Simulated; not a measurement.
Values are calculated unless marked as measured or tabulated.
Species: Ac XI. Configuration: [Xe] 4f14 5d10 6s1.

Code: a radial shooting solver on a logarithmic mesh with Libxc functionals. Model: scalar-relativistic Kohn-Sham, r2SCAN, spin-polarised, spherical densities, finite nucleus; open shells are filled with parallel spins first (spin-orbit coupling, left out, can overturn this in heavy ions); meta-GGA in the generalised Kohn-Sham scheme; Fermi nuclear charge, rms radius 5.6697 fm.

Energy parts (hartree):
| part | energy |
|---|---|
| total | -25670.9700 |
| kinetic | 29772.4296 |
| electron-nucleus | -64238.9428 |
| Hartree | 9236.5278 |
| exchange-correlation | -440.9845 |

Orbitals (lengths in bohr, moments of r in powers of bohr; r(max) is where P^2 peaks; r(90%) holds 90 % of the orbital's charge):
orbital	occ.	eigenvalue (hartree)	r(max)	<r^2>	r(90%)	<r^4>
1s up	1	-3941.295	0.008616	0.0002873	0.0265	2.336e-07
1s down	1	-3941.292	0.008616	0.0002873	0.0265	2.336e-07
2s up	1	-732.8851	0.05078	0.004310	0.0939	0.00003248
2s down	1	-732.8840	0.05078	0.004310	0.0939	0.00003248
2p up	3	-616.4383	0.04302	0.003791	0.0909	0.00002868
2p down	3	-616.4370	0.04302	0.003791	0.0909	0.00002868
3s up	1	-186.9185	0.1434	0.02757	0.228	0.001147
3s down	1	-186.9167	0.1434	0.02757	0.228	0.001147
3p up	3	-154.1795	0.1454	0.02923	0.237	0.001339
3p down	3	-154.1777	0.1454	0.02923	0.237	0.001339
3d up	5	-124.1810	0.1188	0.02433	0.223	0.001033
3d down	5	-124.1792	0.1188	0.02433	0.223	0.001033
4s up	1	-50.37125	0.3203	0.1285	0.483	0.02363
4s down	1	-50.36676	0.3203	0.1285	0.482	0.02362
4p up	3	-39.61759	0.3405	0.1487	0.523	0.03232
4p down	3	-39.61268	0.3405	0.1487	0.523	0.03230
4d up	5	-28.21912	0.3443	0.1635	0.558	0.04135
4d down	5	-28.21360	0.3443	0.1634	0.558	0.04133
4f up	7	-15.97885	0.3025	0.1682	0.589	0.05140
4f down	7	-15.97345	0.3025	0.1681	0.589	0.05135
5s up	1	-14.53992	0.6740	0.5688	1.01	0.4538
5s down	1	-14.53110	0.6743	0.5683	1.01	0.4522
5p up	3	-11.27755	0.7465	0.7163	1.14	0.7301
5p down	3	-11.26759	0.7466	0.7134	1.13	0.7214
5d up	5	-7.65252	0.8490	0.9871	1.35	1.438
5d down	5	-7.62954	0.8476	0.9751	1.34	1.397
6s up	1	-5.74526	1.385	2.287	2.00	7.096
6s down	0	-5.63593	1.379	2.283	2.00	7.107

The highest occupied level is 6s up at -156.34 eV. Summed over all electrons, <r^2> = 23.17 bohr^2, which gives a Langevin (diamagnetic) susceptibility term of -18.3 x 10^-6 cm^3/mol.

Cost: the run behind this took 0.24 s of wall time on one thread (processor not recorded).
